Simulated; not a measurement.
C4H10Si can be A, `C=C([SiH3])CC`, or B, `C[Si]C(C)C`.

Program: an electronic-structure code. Geometries: PBE0-D4/def2-TZVP. ΔE: electronic, gas phase. CCSD(T)/CBS adds triple-zeta CCSD(T) − MP2 to the extrapolated MP2 energy (def2 sets, frozen cores). Functionals use def2-TZVPP. B3LYP here is the variant with VWN-RPA as its local correlation; programs differ in this. One conformer a species, not always the lowest.

A:

Z-matrix (Å, degrees):
```
Si
C 1 1.871
H 1 1.489 2 112.1
H 1 1.490 2 110.1 3 119.2
H 1 1.486 2 109.2 3 -120.5
C 2 1.504 1 119.7 3 -67.1
C 2 1.333 1 118.8 3 113.4
C 6 1.524 2 113.3 1 62.2
H 6 1.097 2 109.0 1 -59.1
H 6 1.095 2 109.1 1 -175.1
H 7 1.089 2 121.4 1 179.5
H 7 1.085 2 122.3 1 -0.3
H 8 1.092 6 110.9 2 59.0
H 8 1.092 6 110.8 2 179.2
H 8 1.093 6 111.6 2 -60.9
```

B:

```xyz
15

C     1.835    0.811    0.688
Si    0.132    1.647    0.667
C    -0.957    0.184    0.088
C    -0.793    0.236   -1.438
C    -0.679   -1.207    0.636
H     1.885    0.263    1.642
H     2.003    0.074   -0.103
H     2.653    1.532    0.691
H    -1.994    0.457    0.316
H    -1.536   -0.398   -1.932
H     0.196   -0.119   -1.743
H    -0.921    1.248   -1.844
H    -1.357   -1.949    0.198
H     0.341   -1.530    0.412
H    -0.808   -1.251    1.721
```

Problem. Which is lower in electronic energy at CCSD(T)/CBS, and by how much? (Best estimate.)

Solution. Computed: A, by 15.5 kcal/mol.

Problem. Give E(B) − E(A) in kcal/mol with ωB97M-V, B3LYP-D4, r2SCAN-D4, CCSD/def2-TZVPP, CCSD(T)/def2-SVP, PBE-D4, B2PLYP. (Best estimate.)

Solution. The calculation gave: ωB97M-V 13.2, B3LYP-D4 16.1, r2SCAN-D4 16.5, CCSD/def2-TZVPP 15.3, CCSD(T)/def2-SVP 17.0, PBE-D4 13.2, B2PLYP 16.9. None reverses the order clearly.

Problem. Does the order hold for the free energy at 298.15 K (harmonic terms from PBE0-D4)? (Estimate.)

Solution. The program gave: Yes: G(B) − G(A) = +18.2 kcal/mol, for one conformer each. Modes under 60 cm⁻¹, often nearly free rotors, make the harmonic entropy too high.

Largest T1 diagnostic: 0.011.

The D4 term adds −0.8 kcal/mol with B3LYP and −0.4 kcal/mol with PBE0; it sums over pairs of atoms, weighted by their polarisabilities, and B3LYP, whose exchange is more repulsive, gets the larger term. At CCSD(T), def2-SVP lies +1.5 kcal/mol from the extrapolated value and def2-TZVPP −0.1 kcal/mol.

Wall-clock times of runs on species here (15 atoms): PBE-D4/def2-TZVPP single point (2 runs), 2.2 to 3.8 s each; r2SCAN-D4/def2-TZVPP single point (2 runs), 3.4 to 6.5 s each; CCSD(T)/def2-SVP single point (2 runs), 5 to 9 s each; B97M-V/def2-TZVPP single point (2 runs), 6 to 12 s each; PBE0-D4/def2-TZVP relaxation (2 runs), 39 to 41 s each; CCSD(T)/def2-TZVPP single point (2 runs), 6 to 18 min each. They ran on 4 threads of Arm Neoverse V1 or Intel Xeon Platinum 8488C. The hosts were shared, and the program was a development build.
